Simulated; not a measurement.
**Nudged elastic band run: H$_{2}$Pt$_{4}$Se$_{8}$S**

Input:

```yaml
crystal:
  lattice:
    - [7.5, 0.0, 0.0]
    - [-3.75, 6.495191, 0.0]
    - [0.0, 0.0, 13.9]
  atoms:
    - { symbol: Pt, position: [-0.02814829, -0.05592693, 0.16366169] }
    - { symbol: Se, position: [0.30525617, 0.11019827, 0.25790981] }
    - { symbol: Se, position: [0.13845063, 0.2773239, 0.06977801] }
    - { symbol: Pt, position: [-0.02813605, 0.44381381, 0.16381248] }
    - { symbol: Se, position: [0.30546704, 0.6110744, 0.25790242] }
    - { symbol: Se, position: [0.13814072, 0.77702485, 0.0693897] }
    - { symbol: Pt, position: [0.47169956, -0.05615016, 0.16327825] }
    - { symbol: Se, position: [0.80459662, 0.11023497, 0.25778673] }
    - { symbol: Se, position: [0.63860101, 0.27763855, 0.06931795] }
    - { symbol: Pt, position: [0.47161448, 0.44376021, 0.16382328] }
    - { symbol: Se, position: [0.80518734, 0.61074007, 0.25770357] }
    - { symbol: Se, position: [0.63840155, 0.77675926, 0.06912328] }
    - { symbol: S, position: [0.47261796, 0.43816164, 0.51842152] }
    - { symbol: H, position: [0.52826677, 0.29950898, 0.54519256] }
    - { symbol: H, position: [0.63045099, 0.52708257, 0.45491295] }
basis:
  ecutwfc: 420.0
kpoints:
  mp_grid: { grid: [2, 2, 1] }
hamiltonian:
  xc: pbe
scf:
  occupations: { method: gaussian, width: 0.05 }
  lower_state_search: "off"
neb:
  images: 5
  f_tol: 0.05
  initial_path: idpp
  max_iterations: 49
  optimiser: fire
  final_atoms:
    - { symbol: Pt, position: [0.01952666, 0.05027702, 0.15442774] }
    - { symbol: Se, position: [0.35374247, 0.21847853, 0.2479648] }
    - { symbol: Se, position: [0.18474654, 0.38253903, 0.05935842] }
    - { symbol: Pt, position: [0.01940575, 0.55021327, 0.15410638] }
    - { symbol: Se, position: [0.3535657, 0.71638637, 0.24752117] }
    - { symbol: Se, position: [0.18614587, 0.88388234, 0.060115] }
    - { symbol: Pt, position: [0.51981459, 0.05051139, 0.15411263] }
    - { symbol: Se, position: [0.85292059, 0.21709437, 0.24850884] }
    - { symbol: Se, position: [0.6867286, 0.3831414, 0.05967503] }
    - { symbol: Pt, position: [0.51979516, 0.55036101, 0.15278165] }
    - { symbol: Se, position: [0.85156908, 0.71626123, 0.24803001] }
    - { symbol: Se, position: [0.6874725, 0.88537552, 0.05918443] }
    - { symbol: S, position: [0.17133867, -0.11821071, 0.49523773] }
    - { symbol: H, position: [0.25659975, -0.2066814, 0.44122768] }
    - { symbol: H, position: [0.35784645, 0.04918118, 0.51199309] }
  order_check: true
```

Run as:

```bash
$ dft run input.yaml --threads 2 --pin off --max-ram 5120MiB --backend cpu --events-out ev --progress --plain --runs-dir out
```

Output, in part (warnings, iteration lines):

```
NEB end point (image 6): max|allowed force component| = 1.986e-2 eV/Å (the criterion of neb.relax_end_points is 1.000e-2)
NEB iter   1: max|band force component| = 8.753e-1 eV/Å  barrier→ = 0.0921 eV  barrier← = 0.0965 eV  Δτ_max = 0.0128 Å  (63 SCF iters)
NEB iter   2: max|band force component| = 7.290e-1 eV/Å  barrier→ = 0.0757 eV  barrier← = 0.0802 eV  Δτ_max = 0.0235 Å  (32 SCF iters)
NEB iter   3: max|band force component| = 4.692e-1 eV/Å  barrier→ = 0.0557 eV  barrier← = 0.0601 eV  CI = image 3  Δτ_max = 0.0302 Å  (37 SCF iters)
NEB iter   4: max|band force component| = 2.109e-1 eV/Å  barrier→ = 0.0433 eV  barrier← = 0.0478 eV  CI = image 3  Δτ_max = 0.0307 Å  (38 SCF iters)
NEB iter   5: max|band force component| = 1.782e-1 eV/Å  barrier→ = 0.0424 eV  barrier← = 0.0468 eV  CI = image 3  Δτ_max = 0.0006 Å  (38 SCF iters)
NEB iter   6: max|band force component| = 1.650e-1 eV/Å  barrier→ = 0.0420 eV  barrier← = 0.0464 eV  CI = image 3  Δτ_max = 0.0012 Å  (20 SCF iters)
NEB iter   7: max|band force component| = 1.396e-1 eV/Å  barrier→ = 0.0412 eV  barrier← = 0.0456 eV  CI = image 3  Δτ_max = 0.0017 Å  (21 SCF iters)
NEB iter   8: max|band force component| = 1.042e-1 eV/Å  barrier→ = 0.0402 eV  barrier← = 0.0446 eV  CI = image 3  Δτ_max = 0.0021 Å  (25 SCF iters)
NEB iter   9: max|band force component| = 6.630e-2 eV/Å  barrier→ = 0.0393 eV  barrier← = 0.0437 eV  CI = image 3  Δτ_max = 0.0023 Å  (26 SCF iters)
NEB iter  10: max|band force component| = 6.293e-2 eV/Å  barrier→ = 0.0387 eV  barrier← = 0.0431 eV  CI = image 3  Δτ_max = 0.0022 Å  (28 SCF iters)
NEB iter  11: max|band force component| = 6.195e-2 eV/Å  barrier→ = 0.0383 eV  barrier← = 0.0427 eV  CI = image 3  Δτ_max = 0.0023 Å  (28 SCF iters)
NEB iter  12: max|band force component| = 6.369e-2 eV/Å  barrier→ = 0.0382 eV  barrier← = 0.0426 eV  CI = image 3  Δτ_max = 0.0001 Å  (28 SCF iters)
NEB iter  13: max|band force component| = 6.201e-2 eV/Å  barrier→ = 0.0382 eV  barrier← = 0.0426 eV  CI = image 3  Δτ_max = 0.0001 Å  (11 SCF iters)
NEB iter  14: max|band force component| = 6.199e-2 eV/Å  barrier→ = 0.0381 eV  barrier← = 0.0425 eV  CI = image 3  Δτ_max = 0.0002 Å  (17 SCF iters)
NEB iter  15: max|band force component| = 6.213e-2 eV/Å  barrier→ = 0.0381 eV  barrier← = 0.0425 eV  CI = image 3  Δτ_max = 0.0003 Å  (17 SCF iters)
NEB iter  16: max|band force component| = 6.230e-2 eV/Å  barrier→ = 0.0380 eV  barrier← = 0.0424 eV  CI = image 3  Δτ_max = 0.0004 Å  (20 SCF iters)
NEB iter  17: max|band force component| = 6.246e-2 eV/Å  barrier→ = 0.0379 eV  barrier← = 0.0423 eV  CI = image 3  Δτ_max = 0.0004 Å  (20 SCF iters)
NEB iter  18: max|band force component| = 6.262e-2 eV/Å  barrier→ = 0.0378 eV  barrier← = 0.0422 eV  CI = image 3  Δτ_max = 0.0006 Å  (20 SCF iters)
NEB iter  19: max|band force component| = 6.274e-2 eV/Å  barrier→ = 0.0377 eV  barrier← = 0.0421 eV  CI = image 3  Δτ_max = 0.0008 Å  (20 SCF iters)
NEB iter  20: max|band force component| = 6.278e-2 eV/Å  barrier→ = 0.0376 eV  barrier← = 0.0420 eV  CI = image 3  Δτ_max = 0.0010 Å  (20 SCF iters)
NEB iter  21: max|band force component| = 6.267e-2 eV/Å  barrier→ = 0.0375 eV  barrier← = 0.0419 eV  CI = image 3  Δτ_max = 0.0013 Å  (20 SCF iters)
NEB iter  22: max|band force component| = 6.232e-2 eV/Å  barrier→ = 0.0374 eV  barrier← = 0.0418 eV  CI = image 3  Δτ_max = 0.0016 Å  (20 SCF iters)
NEB iter  23: max|band force component| = 6.169e-2 eV/Å  barrier→ = 0.0373 eV  barrier← = 0.0417 eV  CI = image 3  Δτ_max = 0.0020 Å  (20 SCF iters)
NEB iter  24: max|band force component| = 6.080e-2 eV/Å  barrier→ = 0.0371 eV  barrier← = 0.0415 eV  CI = image 3  Δτ_max = 0.0024 Å  (22 SCF iters)
NEB iter  25: max|band force component| = 5.971e-2 eV/Å  barrier→ = 0.0369 eV  barrier← = 0.0413 eV  CI = image 3  Δτ_max = 0.0029 Å  (22 SCF iters)
NEB iter  26: max|band force component| = 5.854e-2 eV/Å  barrier→ = 0.0367 eV  barrier← = 0.0411 eV  CI = image 3  Δτ_max = 0.0035 Å  (23 SCF iters)
NEB iter  27: max|band force component| = 5.744e-2 eV/Å  barrier→ = 0.0364 eV  barrier← = 0.0408 eV  CI = image 3  Δτ_max = 0.0043 Å  (23 SCF iters)
NEB iter  28: max|band force component| = 5.654e-2 eV/Å  barrier→ = 0.0360 eV  barrier← = 0.0404 eV  CI = image 3  Δτ_max = 0.0052 Å  (25 SCF iters)
NEB iter  29: max|band force component| = 5.565e-2 eV/Å  barrier→ = 0.0357 eV  barrier← = 0.0401 eV  CI = image 3  Δτ_max = 0.0064 Å  (27 SCF iters)
NEB iter  30: max|band force component| = 5.425e-2 eV/Å  barrier→ = 0.0353 eV  barrier← = 0.0397 eV  CI = image 3  Δτ_max = 0.0076 Å  (27 SCF iters)
NEB iter  31: max|band force component| = 5.192e-2 eV/Å  barrier→ = 0.0348 eV  barrier← = 0.0392 eV  CI = image 3  Δτ_max = 0.0091 Å  (28 SCF iters)
NEB iter  32: max|band force component| = 4.894e-2 eV/Å  barrier→ = 0.0342 eV  barrier← = 0.0386 eV  CI = image 3  CI's point: of a kind that is not told: the force calls were inconclusive, a negative curvature could not be distinguished from the path's own, the only one lies far off the path, or fixed occupations may fill a level only in part  Δτ_max = 0.0000 Å  (421 SCF iters)
```

It converged. By the program's own check the climbing image is of a kind that is not told: the force calls were inconclusive, a negative curvature could not be distinguished from the path's own, the only one lies far off the path, or fixed occupations may fill a level only in part (lowest curvatures found: -0.05 and -0.01 eV/Å²). Limits of this set-up: slab without dipole correction, no dispersion correction for a molecule that may bind weakly.

Final band:

| image | path coordinate (Å) | energy (eV) |
| --- | --- | --- |
| 0 | 0.00 | 0.000 |
| 1 | 1.09 | 0.010 |
| 2 | 2.18 | 0.026 |
| 3 | 3.27 | 0.034 |
| 4 | 4.36 | 0.027 |
| 5 | 5.44 | 0.009 |
| 6 | 6.53 | -0.004 |

Time of the run: 31 min on 2 threads of Arm Neoverse V1, with other jobs on the host, peak memory 2.4 GiB.
